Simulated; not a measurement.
U LXXXVII, configuration [He] 2s2 2p2 (the NIST ground configuration).

Calculated with a radial shooting solver on a logarithmic mesh with Libxc functionals: non-relativistic Kohn-Sham, SCAN, spin-polarised, spherical densities, point nucleus; open shells are filled with parallel spins first (spin-orbit coupling, left out, can overturn this in heavy ions); meta-GGA in the generalised Kohn-Sham scheme; relativity is left out, which matters for an element this heavy.

Energy parts (eV):
| part | energy |
|---|---|
| total | -337382.08 |
| kinetic | 337376.48 |
| electron-nucleus | -682767.90 |
| Hartree | 10737.58 |
| exchange-correlation | -2728.23 |

Orbitals (lengths in bohr, moments of r in powers of bohr; r(max) is where P^2 peaks):
| orbital | occ. | eigenvalue (eV) | r(max) | <r^2> | <1/r> |
|---|---|---|---|---|---|
| 1s up | 1 | -110964.7 | 0.01091 | 0.0003593 | 91.56 |
| 1s down | 1 | -110897.3 | 0.01090 | 0.0003587 | 91.61 |
| 2s up | 1 | -26615.96 | 0.05794 | 0.005189 | 22.44 |
| 2s down | 1 | -26514.51 | 0.05803 | 0.005211 | 22.37 |
| 2p up | 2 | -26322.51 | 0.04466 | 0.003768 | 22.38 |

The highest occupied level is 2p up at -26323 eV. The spin density at the nucleus is -28.0 e/bohr^3 (1s -261.4, 2s 233.4). Virial ratio -V/T = 2.00002.

Empty levels of this run are not shown, since the potential may be unsettled where no density lies.

The run behind this took 0.04 s (wall time) on one thread (processor not recorded).
